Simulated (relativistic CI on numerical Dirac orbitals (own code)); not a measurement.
**Energy levels of Ds CV**

These numbers are calculated, not measured: Dirac-Coulomb-Breit CI, KLI orbitals optimised for each configuration, QED by a radiative potential, unscaled Slater integrals (own radial code, finite nucleus).

Configuration list (outside the closed core 1s2): 2s2 2p2, 2s 2p3, 2p4, 2s2 2p 3s, 2s2 2p 3p, 2s2 2p 3d, 2p3 3s, 2p3 3p, 2s 2p2 3s, 2p3 3d, 2s 2p2 3p, 2s2 2p 4s, 2s2 2p 4p, 2s2 3s2, 2s 2p2 3d, 2s2 2p 4d. Levels of other configurations are missing.

The lowest level is 2s2 2p2 3P_0, with 67 % of that term; Hund's rules for 2s2 2p2 give 3P with J = 0, in agreement.

```csv
No.,Configuration,Term,J,E (eV),%,Next component (%),Landé g
1,2s2 2p2,3P,0,0.0,67,33 1S,
2,2s2 2p2,3P,1,10142.9,100,,1.429
3,2s2 2p2,1D,2,10152.7,66,34 3P,1.071
4,2s 2p3(2P°),3P°,2,10705.4,50,23 5S°,1.411
5,2s 2p3(2P°),1P°,1,10867.6,33,28 3D°,1.090
6,2s2 2p2,3P,2,20417.6,66,33 1D,1.248
7,2s2 2p2,1S,0,20535.2,66,33 3P,
8,2s 2p3(4S°),5S°,2,20830.5,51,45 3D°,1.503
9,2s 2p3(2D°),3D°,3,20867.7,100,,1.233
10,2s 2p3(2P°),3P°,0,21022.2,100,,
11,2s 2p3(2D°),1D°,2,21055.1,74,22 3D°,0.988
12,2s 2p3(4S°),3S°,1,21057.9,53,42 3D°,1.269
13,2s 2p3(2P°),3P°,1,21062.7,63,32 1P°,1.205
14,2p4,3P,2,21651.4,66,33 1D,1.251
15,2p4,1S,0,21770.6,66,33 3P,
16,2s2 2p 3s,3P°,0,28890.1,100,,
17,2s2 2p 3s,3P°,1,28891.7,67,33 1P°,1.239
18,2s2 2p 3p,3D,1,29036.1,74,22 1P,0.572
19,2s2 2p 3p,3P,0,29156.5,66,33 1S,
20,2s 2p2(3P)<4P> 3s,5P,1,29425.4,38,33 3S,1.915
21,2s 2p2(3P)<4P> 3s,3P,0,29516.6,66,32 1S,
22,2s 2p2(1S)<2S> 3p,3P°,1,29593.9,33,19 5D°,1.248
23,2s 2p2(1S)<2S> 3p,3P°,0,29602.7,55,38 5D°,
24,2s 2p3(2P°),3P°,2,31230.3,50,21 5S°,1.398
25,2s 2p3(2P°),1P°,1,31392.2,34,27 3D°,1.099
26,2p4,3P,1,31879.8,100,,1.429
27,2p4,1D,2,31889.7,67,33 3P,1.068
28,2s2 2p 3p,3D,2,32083.7,50,33 1D,1.105
29,2s2 2p 3p,3P,1,32087.2,50,30 3S,1.488
30,2s2 2p 3d,3F°,2,32184.5,75,20 1D°,0.704
31,2s2 2p 3d,3D°,1,32211.3,50,33 1P°,0.821
32,2s 2p2(1S)<2S> 3p,3P°,2,32621.5,38,17 5P°,1.442
33,2s 2p2(3P)<4P> 3p,3D°,1,32638.2,28,27 3P°,1.148
34,2s 2p2(1S)<2S> 3d,3D,1,32726.0,49,32 5F,0.482
35,2s 2p2(1S)<2S> 3d,3D,2,32727.2,30,18 3F,1.046
36,2s2 2p 3d,3F°,3,32820.5,45,33 1F°,1.060
37,2s2 2p 3d,3P°,2,32820.6,48,35 3D°,1.273
38,2s 2p2(1S)<2S> 3d,3D,3,33345.3,40,15 5D,1.286
39,2s 2p2(1S)<2S> 3d,3D,2,33369.6,27,24 3F,1.043
40,2s2 2p 4s,3P°,1,38589.8,67,33 1P°,1.251
41,2s2 2p 4s,3P°,0,38590.2,100,,
42,2s2 2p 4p,3D,1,38648.3,74,22 1P,0.583
43,2s2 2p 4p,3P,0,38691.1,67,33 1S,
44,2s2 2p 3s,3P°,2,39209.3,99,1 2p3 3s 3P°,1.423
45,2s2 2p 3s,1P°,1,39226.7,66,33 3P°,1.074
46,2s2 2p 3p,3D,2,39398.7,48,32 1D,1.093
47,2s2 2p 3p,3P,1,39400.9,49,28 3S,1.406
48,2s 2p2(3P)<4P> 3s,5P,2,39562.8,83,8 3P,1.669
49,2s 2p2(1D)<2D> 3s,3D,3,39596.0,66,34 5P,1.351
50,2s 2p2(3P)<4P> 3s,3P,1,39620.0,59,23 5P,1.498
51,2s 2p2(1D)<2D> 3s,3D,2,39652.6,39,37 3P,1.140
52,2s 2p2(3P)<4P> 3p,5P°,1,39721.7,39,30 5D°,1.802
53,2s 2p2(3P)<4P> 3p,5D°,2,39729.7,43,28 3D°,1.262
54,2s 2p2(3P)<4P> 3p,3D°,3,39750.2,32,29 3F°,1.129
55,2s 2p2(1D)<2D> 3s,3D,1,39763.3,51,43 1P,0.726
56,2s 2p2(3P)<2P> 3s,3P,0,39767.9,100,,
57,2s 2p2(1D)<2D> 3s,1D,2,39788.2,42,37 3P,1.138
58,2s 2p2(3P)<2P> 3s,3P,1,39793.2,77,14 5P,1.517
59,2s 2p2(1D)<2D> 3p,3P°,2,39866.5,43,16 1D°,1.346
60,2s2 2p 4p,3D,2,39901.0,50,33 1D,1.117
61,2s2 2p 4p,3P,1,39902.0,49,29 3S,1.508
62,2s 2p2(1D)<2D> 3p,3F°,2,39903.2,39,25 3D°,0.890
63,2s 2p2(3P)<2P> 3p,3D°,1,39905.1,57,15 3P°,0.845
64,2s 2p2(3P)<2P> 3p,3P°,0,39907.9,50,27 5D°,
65,2s2 2p 4d,3F°,2,39938.4,70,19 1D°,0.724
66,2s2 2p 4d,3D°,1,39947.5,49,32 1P°,0.843
67,2s 2p2(3P)<2P> 3p,1P°,1,40031.2,28,27 3D°,1.092
68,2s2 2p 4d,3P°,2,40207.9,48,36 3D°,1.289
69,2s2 2p 4d,3F°,3,40208.2,45,33 1F°,1.072
70,2p3(2P°) 3s,3P°,2,40322.0,49,22 5S°,1.426
```

Energies count from the lowest computed level; ° marks odd parity. Percentages are summed over parent terms; the parents shown are those of the largest component, closed shells are left out there, and <> holds an intermediate term.

The mean weight of the leading LS term, summed over parents, in these 70 levels is 58 %, and that of the leading jj configuration (from the same eigenvectors) 99 %, so jj coupling describes them better and the LS labels are nominal.

At this charge energies of transitions that change n are usually good to better than 1 %, and those within a shell (Δn = 0) to a few per cent.

LS names give the leading component of a level, which can be under half, so a name can repeat, a term be missing and a line seem to break the LS rules.

Time and hardware: the run behind this needed 0.64 s of wall time on one thread (processor not recorded).
